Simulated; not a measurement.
TiCl, multiplicity 4 (the spin of the measured ground state), most abundant isotopes (47.9479 and 34.9689 u). Constants from fifth-degree fits in 1/R to seven points on the lowest solution found; no spin–orbit coupling, no relativity up to Kr; ω_e x_e and α_e move by some per cent with the fit.

Correlated levels freeze the inner cores; with def2 sets outer-core shells near the valence are correlated too.

Run with an electronic-structure code (Gaussian basis) for Hartree–Fock, density functionals and correlated methods.

```json
[
 {"level": "PBE/def2-TZVPP", "r_e (Å)": "2.2356", "ω_e (cm⁻¹)": "409.0", "ω_e x_e (cm⁻¹)": "1.51", "α_e (cm⁻¹)": "0.000875"},
 {"level": "CCSD(T)/def2-TZVPP", "r_e (Å)": "2.2738", "ω_e (cm⁻¹)": "403.2", "ω_e x_e (cm⁻¹)": "1.32", "α_e (cm⁻¹)": "0.000791"}
]
```

D_e from total energies of the atoms and the molecule: 4.89 eV at PBE/def2-TZVPP, with the Ti atom as a quintet; 4.18 eV at CCSD(T)/def2-TZVPP, with the Ti atom as a triplet, the spin of its measured ground state. The two values thus refer to different states of the free atom.

**Question.** Derive the rotational constants, the centrifugal constant, the fundamental, the zero-point energy and the force constant, and test the Morse rule for the well depth.

**Answer.** 
μ = 20.22129 u.
- PBE/def2-TZVPP: B_e = 16.8576/(μ r_e²) = 0.16680 cm⁻¹; B₀ = B_e − α_e/2 = 0.16636 cm⁻¹; D = 4B_e³/ω_e² = 1.11e-07 cm⁻¹; fundamental ω_e − 2ω_e x_e = 406 cm⁻¹; zero-point energy ω_e/2 − ω_e x_e/4 = 204 cm⁻¹; k = μ(2πcω_e)² = 199 N/m; a Morse well would hold ω_e²/(4ω_e x_e) = 3.43 eV against the computed D_e of 4.89 eV
- CCSD(T)/def2-TZVPP: B_e = 16.8576/(μ r_e²) = 0.16125 cm⁻¹; B₀ = B_e − α_e/2 = 0.16085 cm⁻¹; D = 4B_e³/ω_e² = 1.03e-07 cm⁻¹; fundamental ω_e − 2ω_e x_e = 401 cm⁻¹; zero-point energy ω_e/2 − ω_e x_e/4 = 201 cm⁻¹; k = μ(2πcω_e)² = 194 N/m; a Morse well would hold ω_e²/(4ω_e x_e) = 3.81 eV against the computed D_e of 4.18 eV

Measured for the ground state: r_e 2.265 Å [NIST CCCBDB].

The program is a first-principles code.
